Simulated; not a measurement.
Reactions of CH6BFOSi, SMILES `BO[SiH](C)F`.

Calculated with an electronic-structure code (gas phase, PBE0-D4/def2-TZVP geometries, no zero-point term in ΔE). CCSD(T)/CBS is the MP2 limit (def2-TZVPP, def2-QZVPP) plus CCSD(T) − MP2 in def2-TZVPP, frozen cores. This one scheme is used for every species. No spin–orbit coupling; open shells (•) take unrestricted orbitals. For Br outer-core shells are correlated without core-valence functions, which leaves a few kJ/mol of doubt a bond. Scalar relativity is left out up to krypton. One conformer a species, not always the lowest.

Q: Order these by ΔE at CCSD(T)/CBS, lowest first. (An estimate is asked.)
A. `BO[SiH](C)F` + `CC=N` → `BN=CC` + `C[SiH](O)F`
B. `BO[SiH](C)F` → `CBO[SiH2]F`
C. `BO[SiH](C)F` → `CB(F)[SiH2]O`
D. `BO[SiH](C)F` → `OC([SiH3])BF`
E. `BO[SiH](C)F` → `B[O]`• + `C[SiH]F`•
F. `BO[SiH](C)F` + `N[SiH](Cl)Cl` → `C[SiH](F)N[SiH](Cl)Cl` + `BO`
G. `BO[SiH](C)F` + HBr → `BO[SiH](C)Br` + H–F

A: B (+1.7 kJ/mol), A (+17.5 kJ/mol), F (+28.0 kJ/mol), G (+45.7 kJ/mol), C (+181.4 kJ/mol), D (+351.0 kJ/mol), E (+515.4 kJ/mol).

Largest T1 diagnostic: 0.040, for `B[O]`•, so its coupled-cluster energy is less sure.

Wall times of runs on species here: CCSD(T)/def2-TZVPP single point (15 runs), 0.25 s to 3 min each. They ran on 2 to 4 threads of various AMD EPYC, Arm Neoverse and Intel Xeon processors (where recorded), plus one NVIDIA H100 GPU for 2 of the runs. Some shared hosts and GPUs; development build.
